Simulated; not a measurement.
C₁₀H₆CrF₁₂O₆⁺, that is trans-Cr(H2O)2(hfac)2 with one electron fewer. Charge 1, multiplicity 6. Geometry PBE-D4/def2-SVP, that of the neutral quintet; atoms count from 1.

```
atom    x (Å)    y (Å)    z (Å)
 Cr1   0.0420  -0.1484  -0.0275
  O2  -2.3112   0.2478  -0.5161
  H3  -2.5686  -0.1114  -1.3868
  H4  -2.1702   1.2013  -0.6904
  O5   2.2100   0.5484   0.8124
  H6   2.6179  -0.1434   1.3681
  H7   1.8342   1.1769   1.4628
  O8   0.1114   1.6386  -0.9260
  C9   0.7023   1.8920  -2.0303
 C10   0.6555   3.3801  -2.4145
 F11   1.2435   4.1303  -1.4628
 F12  -0.6328   3.7796  -2.5235
 F13   1.2697   3.6336  -3.5892
 C14   1.3269   0.9766  -2.8901
 C15   1.3545  -0.4085  -2.6162
 C16   2.0275  -1.3138  -3.6695
 F17   1.9499  -2.6055  -3.3342
 F18   3.3330  -0.9812  -3.8028
 F19   1.4403  -1.1480  -4.8791
 O20   0.8840  -1.0026  -1.5959
 H21   1.7841   1.3454  -3.8158
 O22  -0.3797  -1.9104   0.7419
 C23  -0.9439  -2.1318   1.8629
 C24  -1.1966  -3.6257   2.1374
 F25  -0.0241  -4.2922   2.1787
 F26  -1.9480  -4.1599   1.1549
 F27  -1.8349  -3.8313   3.3105
 C28  -1.3258  -1.1818   2.8314
 C29  -1.0567   0.1881   2.6721
 C30  -1.4431   1.1690   3.7923
 F31  -2.2521   2.1339   3.3133
 F32  -0.3290   1.7637   4.2798
 F33  -2.0733   0.5622   4.8200
 O34  -0.4746   0.7533   1.6866
 H35  -1.8220  -1.5246   3.7454
```

Single mean-field runs in def2-TZVP are fitted with def2-universal-jkfit. At PBE0-D4/def2-TZVP a quartet of charge 1 lies 1.98 eV below the sextet at the same geometry.

Q: Estimate the Mulliken populations of the heavy atoms from the PBE0/def2-TZVP orbitals of the program.

A: 
| atom | charge (e) | spin (α − β) | d electrons |
| --- | --- | --- | --- |
| Cr1 | 0.65 | 4.00 | 4.60 |
| O2 | -0.58 | 0.02 | – |
| O5 | -0.59 | 0.02 | – |
| O8 | -0.37 | 0.11 | – |
| C9 | 0.35 | -0.02 | – |
| C10 | 0.46 | 0.00 | – |
| F11 | -0.12 | 0.00 | – |
| F12 | -0.13 | 0.00 | – |
| F13 | -0.13 | 0.00 | – |
| C14 | -0.35 | 0.36 | – |
| C15 | 0.41 | 0.00 | – |
| C16 | 0.44 | -0.01 | – |
| F17 | -0.11 | 0.00 | – |
| F18 | -0.13 | 0.00 | – |
| F19 | -0.13 | 0.00 | – |
| O20 | -0.35 | 0.07 | – |
| O22 | -0.37 | 0.07 | – |
| C23 | 0.38 | 0.00 | – |
| C24 | 0.45 | -0.01 | – |
| F25 | -0.12 | 0.00 | – |
| F26 | -0.12 | 0.00 | – |
| F27 | -0.14 | 0.00 | – |
| C28 | -0.34 | 0.32 | – |
| C29 | 0.36 | -0.02 | – |
| C30 | 0.45 | 0.00 | – |
| F31 | -0.12 | 0.00 | – |
| F32 | -0.13 | 0.00 | – |
| F33 | -0.13 | 0.00 | – |
| O34 | -0.38 | 0.09 | – |
Mulliken values depend strongly on the basis.

Q: Where does the spin sit?

A: Summed by element: Cr 4.00, O 0.38, H -0.01, C 0.63, F 0.01, of 5 unpaired in all. Largest on single atoms: Cr1 4.00, C14 0.36, C28 0.32.

Q: And the Mayer bond orders between heavy atoms (over 0.3)?

A: Cr1–O8 0.45 (2.00 Å); Cr1–O20 0.48 (1.97 Å); Cr1–O22 0.49 (1.97 Å); Cr1–O34 0.45 (2.00 Å); O8–C9 1.42 (1.28 Å); C9–C10 1.00 (1.54 Å); C9–C14 1.28 (1.40 Å); C10–F11 1.17 (1.35 Å); C10–F12 1.14 (1.35 Å); C10–F13 1.15 (1.35 Å); C14–C15 1.22 (1.41 Å); C15–C16 0.98 (1.54 Å); C15–O20 1.46 (1.27 Å); C16–F17 1.20 (1.34 Å); C16–F18 1.15 (1.35 Å); C16–F19 1.15 (1.35 Å); O22–C23 1.44 (1.27 Å); C23–C24 1.00 (1.54 Å); C23–C28 1.23 (1.41 Å); C24–F25 1.16 (1.35 Å); C24–F26 1.17 (1.35 Å); C24–F27 1.15 (1.35 Å); C28–C29 1.26 (1.41 Å); C29–C30 1.00 (1.54 Å); C29–O34 1.42 (1.28 Å); C30–F31 1.17 (1.35 Å); C30–F32 1.14 (1.35 Å); C30–F33 1.16 (1.35 Å).
